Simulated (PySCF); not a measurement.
# Finite-field polarisability of Ne⁺ (neon, charge +1)

[He] 2s2 2p5, 2P determinant. Computed with PySCF 2.14 in def2-QZVPPD (8s5p4d2f1g, 66 functions), with no relativity, point nucleus. Frozen: 1s2. Energy changes in a uniform field (μhartree):

```tsv
axis	F (au)	HF	MP2	CCSD	CCSD(T)
x	0.012	-93.323	-97.018	-96.642	-96.988
x	0.024	-373.327	-388.114	-386.609	-387.996
y	0.013	-101.155	-106.531	-106.156	-106.692
y	0.026	-404.731	-426.262	-424.758	-426.908
```

By symmetry the remaining axis equals y.

**Question.** Derive α along x at CCSD(T) from the two fields.

**Answer.** With ΔE = −αF²/2 − γF⁴/24, α = −(16 ΔE(F) − ΔE(2F))/(6F²) = 1.347 bohr³.

**Question.** And the mean polarisability at each level?

**Answer.** The components xx, yy, zz at CCSD(T) are 1.347, 1.262, 1.262, the third axis being equal by symmetry to one of the two computed. Means: HF 1.230, MP2 1.290, CCSD 1.285, CCSD(T) 1.291 bohr³.
